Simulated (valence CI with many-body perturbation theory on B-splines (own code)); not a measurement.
The numbers below are computed, except where a source is named.
Run record, Ds LXXVIII

Method: configuration interaction combined with many-body perturbation theory (CI+MBPT): five valence electrons over a frozen Dirac-Fock core [Ar] 3d10, a basis of 11 s, 11 p, 10 d, 8 f, 5 g, 2 h functions for each j, with the one-electron correlation potential Σ1 (screened to all orders), the two-electron term Σ2, the three-electron term Σ3, Breit, model QED; selected single and double excitations, second order for the rest, scaled by the run's own slope (own B-spline code, finite nucleus).

Command, and the settings that its task file holds:

```sh
python run_cv.py task.json out
```

```
atom Ds  Z=110  mass_number=282  rms_radius_fm=6.0522
core [Ar] 3d10
valence 4s2 4p3
avg = 1
basis = M
breit = 1
cap = 32000
capref = 2000
cscale = 1
de = 0.0
dress = 0
eps = 2e-08
extrap = 1
h = 0.27
hh = 1
l2 = 3
lcore = 6
maxit = 60
n2 = 5
natural = 1
nlev = 150
nno = [5, 5, 5, 4, 2, 1]
nroot = 36
nsp = [6, 6, 5, 4, 3, 1]
pt2 = 1
qed = 1
rpa = 1
s1 = 1
s2 = 1
s3 = 1
screen = 1
tol = 2e-05
whole = 1
```

Q: Roughly how long does this run take on one core of Arm Neoverse V1, and how much memory?

A: 5.4 min on 1 thread of Arm Neoverse V1, on a shared host, peak memory 1.4 GiB.

Log. The first blocks belong to the next ion, which gives the ionisation energy. Fields: 2J, parity (1 odd), roots, reference size, generating configurations, candidates as configurations/state functions, variational space P, stored matrix elements, Davidson steps; e2 is the range of second-order energies in hartree. The first line gives the box (bohr), its intervals, the orbitals and the steps of their self-consistent field. Window is the range of levels sought, series limit the energy at which the first omitted orbital would enter, core excitation an estimate of the first excitation out of the core, left out the lowest levels not solved, and shifts from estimates the range by which levels moved from their first estimate, all in cm⁻¹.

```
rmax 3.0 intervals 56 orbitals 83 references ['4s2 4p3', '4s2 4p2 4d', '4s 4p4', '4s2 4p2 4f', '4s2 4p 4d2'] scf 3 t 1.6
2J=0 par=0 roots 2 ref 22 generators 5 cand 12758/20285 P 2311/3200 nnz 1.4e+06 it 5
2J=0 par=0 roots 2 ref 22 generators 7 cand 14565/24879 P 3534/5114 nnz 3e+06 it 5
   second order: generators 10 cand 19191/36847 e2 -0.00004 -0.00001
reference levels 1234, estimated 666, window 17090093 1/cm; series limit 36957235, core excitation 31596591
2J=3 par=1 roots 23 ref 145 generators 25 cand 77571/980384 P 1727/6962 nnz 5e+06 it 8
2J=3 par=1 roots 23 ref 145 generators 47 cand 101191/1529262 P 6495/31998 nnz 5.6e+07 it 10
   second order: generators 73 cand 124875/1943447 e2 -0.00930 -0.00266
2J=3 par=0 roots 26 ref 94 generators 25 cand 77518/950736 P 1682/7182 nnz 5.1e+06 it 10
2J=3 par=0 roots 26 ref 94 generators 48 cand 105816/1595178 P 6602/31984 nnz 5.2e+07 it 8
   second order: generators 81 cand 136456/2264464 e2 -0.01003 -0.00380
2J=5 par=0 roots 27 ref 105 generators 23 cand 75676/1172313 P 1472/7186 nnz 5.5e+06 it 9
2J=5 par=0 roots 27 ref 105 generators 51 cand 108811/2181644 P 5936/31998 nnz 5.5e+07 it 10
   second order: generators 78 cand 133512/2791768 e2 -0.01219 -0.00498
2J=5 par=1 roots 23 ref 163 generators 21 cand 75551/1236548 P 1497/7275 nnz 5.9e+06 it 8
2J=5 par=1 roots 23 ref 163 generators 39 cand 98054/1837834 P 5567/31998 nnz 6e+07 it 10
   second order: generators 62 cand 111885/2265258 e2 -0.00976 -0.00512
2J=7 par=1 roots 19 ref 152 generators 21 cand 79529/1451039 P 1371/6772 nnz 5.2e+06 it 10
2J=7 par=1 roots 19 ref 152 generators 36 cand 97434/2072181 P 5548/32000 nnz 5.9e+07 it 10
   second order: generators 58 cand 102290/2271857 e2 -0.01129 -0.00476
2J=1 par=1 roots 13 ref 86 generators 18 cand 66263/427418 P 2274/6399 nnz 3.5e+06 it 9
2J=1 par=1 roots 13 ref 86 generators 36 cand 99813/740218 P 8861/31990 nnz 4.8e+07 it 10
   second order: generators 65 cand 136864/1082444 e2 -0.00416 -0.00157
2J=1 par=0 roots 17 ref 57 generators 22 cand 68971/440149 P 2356/6400 nnz 3.3e+06 it 7
2J=1 par=0 roots 17 ref 57 generators 44 cand 97636/824788 P 9343/31996 nnz 4.2e+07 it 7
   second order: generators 80 cand 150348/1291613 e2 -0.00584 -0.00239
2J=7 par=0 roots 21 ref 88 generators 19 cand 75076/1171479 P 1274/6774 nnz 5.1e+06 it 7
2J=7 par=0 roots 21 ref 88 generators 43 cand 105075/2196784 P 5615/31988 nnz 5.6e+07 it 9
   second order: generators 65 cand 116861/2613207 e2 -0.01067 -0.00735
2J=9 par=0 roots 15 ref 62 generators 15 cand 68178/1039601 P 1468/6397 nnz 4.4e+06 it 8
...
2J=11 par=0 roots 6 ref 30 generators 21 cand 83212/1592896 P 5321/31992 nnz 6.5e+07 it 6
   second order: generators 36 cand 102287/2116791 e2 -0.00629 -0.00335
2J=13 par=0 roots 2 ref 10 generators 5 cand 36020/488216 P 1958/6395 nnz 4e+06 it 5
2J=13 par=0 roots 2 ref 10 generators 10 cand 57140/884315 P 5645/32000 nnz 7.5e+07 it 6
   second order: generators 26 cand 88379/1583440 e2 -0.00253 -0.00151
2J=13 par=1 roots 1 ref 36 generators 4 cand 30202/486411 P 1353/6400 nnz 5.1e+06 it 5
2J=13 par=1 roots 1 ref 36 generators 5 cand 34679/571657 P 3899/31979 nnz 1.4e+08 it 5
   second order: generators 11 cand 62011/1168190 e2 -0.00041 -0.00041
left out: unestimated 18002569, estimated 18109023, shifts from estimates -1795 to 171
operators 3.2
```

The Davidson iterations converged.

The last digits are not significant, and no measured levels were compared; by estimate large intervals hold to a few tenths of a per cent, small ones and those within an open d or f shell to about a per cent. Among the levels kept, up to 2300 cm⁻¹ of a level comes from second order outside the variational space, and about a tenth of that is noise between levels of different J, which matters for small intervals.

```yaml
Valence_energy: -1333.002 hartree
Ionisation_energy: "6281.8 eV (NIST: 6280 ± 120 eV (theoretical))"
Reference_configurations_for_the_orbitals: 4s2 4p3, 4s2 4p2 4d, 4s 4p4, 4s2 4p2 4f, 4s2 4p 4d2
Radial_orbitals: 83
Box_radius: 2.974 bohr
Largest_variational_space: 32000
Lowest_levels: (4s^2 4p1/2^2 4p3/2) J=3/2 0.00, (4s^2 4p1/2^2 4d3/2) J=3/2 2344.6, (4s^2 4p1/2^2 4d5/2) J=5/2 3709.0, (4s^2 4p1/2^2 4f5/2) J=5/2 6208.1, (4s^2 4p1/2^2 4f7/2) J=7/2 6647.9, (4s^2 4p1/2 4p3/2^2) J=3/2 6786.6, (4s^2 4p1/2 4p3/2^2) J=5/2 6858.4, (4s^2 4p1/2 4p3/2^2) J=1/2 6954.6, (4s 4p1/2^2 4p3/2^2) J=5/2 8459.4, (4s 4p1/2^2 4p3/2^2) J=1/2 8675.3, (4s 4p1/2^2 4p3/2^2) J=3/2 8687.3, (4s^2 4p1/2 4p3/2 4d3/2) J=5/2 [a] 9110.6, (4s^2 4p1/2 4p3/2 4d3/2) J=3/2 [a] 9126.2, (4s^2 4p1/2 4p3/2 4d3/2) J=1/2 [a] 9126.7 × 10³ cm⁻¹
```

Levels are named by their leading jj configuration (3d3/2^4 stands for four electrons in 3d with j = 3/2), which in mixed levels can hold well under half, so a name can repeat and another be missing. Letters in brackets count levels of one name in rising energy.
